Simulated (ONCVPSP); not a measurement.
**Transferability test, ONCV potential for Np**

ONCVPSP 4.0.1 input, shortened (lines: element, Z, core and valence counts, functional; n l f; lmax; l rc ep ncon nbas qcut; lloc lpopt rc5 dvloc0; l nproj debl; icmod fcfact rcfact), PBEsol, scalar-relativistic:

```
  Np 93.00   13    4  -116133      upf
    1    0    2.00
    2    0    2.00
    2    1    6.00
    3    0    2.00
    3    1    6.00
    3    2   10.00
    4    0    2.00
    4    1    6.00
    4    2   10.00
    4    3   14.00
    5    0    2.00
    5    1    6.00
    5    2   10.00
    5    3    4.00
    6    0    2.00
    6    1    6.00
    6    2    1.00
    3
    0    1.85    0.00    3    7    5.70
    1    3.00    0.00    4    9    4.00
    2    3.60    0.00    4    9    3.90
    3    1.85    0.00    4    8   10.30
    3    5    1.85    0.00
    0    3    3.70
    1    2    3.10
    2    2    1.90
    3    0    1.20
    3    3.50    1.40
```

In the p channel the program set the typed energies aside and used -1.370, 0.050 Ha.

Energies are relative to the spin-unpolarised reference configuration 5f4 6s2 6p6 6d1; without spin polarisation the order of configurations can differ from experiment. Not all tests gave a result: 1 of 4 tests not solved or not reliable.

```csv
valence configuration,charge,ΔE all-electron (eV),error AE − PS (meV)
5f4 6s2 6p6 6d1 7s2,0,-19.093,+8.5
5f4 6s2 6p6 6d1 7s1,+1,-12.237,+5.7
5f4 6s2 6p6 6d0,+3,18.317,-6.8
```

Note: ghosts flagged at negative energy: s at -95.8 eV, p at -13.1 eV; GHOST(+) flagged for d at 82.8 eV. A true bound ghost makes a file unfit for plane-wave use.

Cost: the ONCVPSP run behind this took 4.8 s on one thread (processor not recorded).
